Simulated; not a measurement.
Consider the formal exchange of groups at a Ge–Si bond: `CO[SiH2][GeH3]` + `[CH3][AlH][CH3]` → `[CH3][AlH][CH2][GeH3]` + `CO[SiH3]`.

Calculated with an electronic-structure code (gas phase, PBE0-D4/def2-TZVP geometries, no zero-point term in ΔE). CCSD(T)/CBS adds triple-zeta CCSD(T) − MP2 to the extrapolated MP2 energy (def2 sets, frozen cores). DFT in def2-TZVPP. B3LYP here is the variant with VWN-RPA as its local correlation; programs differ in this. For Ge outer-core shells are correlated without core-valence functions, which leaves a few kJ/mol of doubt a bond. Scalar relativity is left out up to krypton. One conformer a species, not always the lowest.

`CO[SiH2][GeH3]`:

Cartesian coordinates in Å:
```
C -1.351 0.277 1.447
O -1.312 -0.643 0.382
Si -0.497 -0.353 -1.018
Ge 1.852 -0.100 -0.670
H -1.995 -0.132 2.227
H -0.354 0.443 1.873
H -1.759 1.244 1.130
H -0.767 -1.517 -1.896
H -1.008 0.890 -1.670
H 2.167 1.101 0.241
H 2.555 0.144 -2.018
H 2.468 -1.354 -0.027
```

`[CH3][AlH][CH3]`:

Cartesian coordinates in Å:
```
C -1.722 -0.104 0.090
Al 0.061 -0.148 -0.708
C 1.660 0.184 0.364
H -1.785 -0.779 0.950
H -2.517 -0.373 -0.609
H -1.944 0.898 0.475
H 0.237 -0.445 -2.265
H 1.449 0.326 1.427
H 2.376 -0.639 0.269
H 2.183 1.080 0.007
```

`[CH3][AlH][CH2][GeH3]`:

Cartesian coordinates in Å:
```
C -1.095 0.810 1.887
Al 0.549 0.059 1.154
C 1.021 0.316 -0.720
Ge 0.073 -0.914 -1.911
H -0.899 1.384 2.799
H -1.622 1.461 1.185
H -1.784 0.008 2.176
H 1.502 -0.825 2.073
H 2.091 0.165 -0.888
H 0.762 1.326 -1.054
H -1.447 -0.676 -1.818
H 0.503 -0.738 -3.380
H 0.345 -2.376 -1.502
```

`CO[SiH3]`:

```xyz
9

C    -0.545   -1.076    0.631
O    -0.494    0.328    0.533
Si    0.470    1.100   -0.549
H    -0.878   -1.533   -0.309
H    -1.257   -1.340    1.414
H     0.432   -1.497    0.895
H     0.244    2.550   -0.353
H     0.125    0.705   -1.944
H     1.903    0.763   -0.319
```

(1) Is it downhill or uphill in electronic energy at CCSD(T)/CBS, and by how much? (An estimate is asked.)

(2) What do these levels give: B3LYP-D4, ωB97X-V, ωB97M-V, B2PLYP, r2SCAN, PBE0, B3LYP, MP2/def2-TZVPP, MP2/def2-QZVPP, SCS-MP2/def2-QZVPP, HF/CBS(def2), CCSD/CBS(def2)? (Estimate.)

Largest T1 diagnostic among the species: 0.012.

## Answers

(1) The program gave: Uphill: ΔE = +3.0 kcal/mol.

(2) The program gave: B3LYP-D4 4.9, ωB97X-V 3.8, ωB97M-V 3.7, B2PLYP 3.5, r2SCAN 5.1, PBE0 5.6, B3LYP 5.0, MP2/def2-TZVPP 1.2, MP2/def2-QZVPP 1.5, SCS-MP2/def2-QZVPP 1.2, HF/CBS(def2) 1.5, CCSD/CBS(def2) 3.0 kcal/mol.

From PBE to PBE0 (25 % exact exchange), in def2-TZVPP and without D4, ΔE moves by −1.1 kcal/mol.

Wall-clock times of runs on species here (9 to 13 atoms): PBE0-D4/def2-TZVPP single point (4 runs), 2.5 to 4.4 s each; wB97X-V/def2-TZVPP single point (4 runs), 7.5 to 11 s each; B97M-V/def2-TZVPP single point (3 runs), 8.5 to 11 s each; MP2/def2-QZVPP single point (4 runs), 16 to 34 s each; PBE0-D4/def2-TZVP relaxation (4 runs), 12 to 62 s each; CCSD(T)/def2-TZVPP single point (4 runs), 40 s to 4.6 min each. They ran on 2 to 4 threads of Arm Neoverse V1 (where recorded). Some hosts were shared, and the program was a development build.
